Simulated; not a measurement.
## Four-centre ligand exchange

Start structure (CH₅BF₂, singlet), relaxed at PBE0-D4/def2-TZVP:

B1  (-0.812, -0.417, 0.069)
C2  (-0.356, 0.987, -0.420)
F3  (-0.919, -1.448, -0.754)
F4  (-1.153, -0.647, 1.326)
H5  (2.175, -0.933, 0.605)
H6  (1.870, -1.579, 0.822)
H7  (-1.238, 1.552, -0.742)
H8  (0.120, 1.562, 0.375)
H9  (0.313, 0.922, -1.280)
(Å)

The step: CH₃BF₂ ([CH3][B]([F])[F]) + H₂ → BHF₂ ([F][BH][F]) + CH₄; bonds formed: B1–H6, C2–H5; bonds broken: B1–C2, H5–H6. Computed with an electronic-structure code (basis: def2-TZVPP and def2-QZVPP); correlated methods freeze the cores. Extrapolation: Hartree–Fock as exp(−7.88 √X), correlation as X^−2.97. Energies below are by CCSD(T) at an estimated basis limit (MP2 extrapolated from triple and quadruple zeta, plus CCSD(T) − MP2 in triple zeta).

(1) What are the electronic barrier and the energy of the step, from the start structure to the end structure? (To be estimated.)

The T1 diagnostic stays at or below 0.013. The start structure is not quite a true minimum (one mode of 79i cm⁻¹).

## Answers

(1) The calculation gives: Barrier 2.135 eV; step energy -0.164 eV (downhill); reverse barrier, their difference, 2.299 eV. Barrier and step energy count from the start structure, the reverse barrier from the end structure.

The saddle point: One imaginary mode of 1349i cm⁻¹.
```json
{"pair": "B1–H6", "start (Å)": "3.02", "saddle (Å)": "1.34", "end (Å)": "1.19"}
{"pair": "C2–H5", "start (Å)": "3.34", "saddle (Å)": "1.45", "end (Å)": "1.09"}
{"pair": "B1–C2", "start (Å)": "1.55", "saddle (Å)": "1.76", "end (Å)": "3.33"}
{"pair": "H5–H6", "start (Å)": "0.75", "saddle (Å)": "1.07", "end (Å)": "3.01"}
```

Zero-point energy (harmonic, PBE0-D4): ZPE is 1.559 eV at the start and 1.713 eV at the saddle, so the barrier goes from 2.135 to 2.289 eV.

Labels in which every atom is bracketed show which atoms are joined, not bond orders.

For scale, one of the runs: CCSD(T)/def2-TZVPP, 194 basis functions, launched by `dft run in.yaml --threads 4 --pin off --events-out ev --progress --plain --max-ram 9574MiB`. The run took 53 s on 4 CPU threads of an Arm Neoverse V1 (shared host), with 2.4 GiB of host memory at its peak.
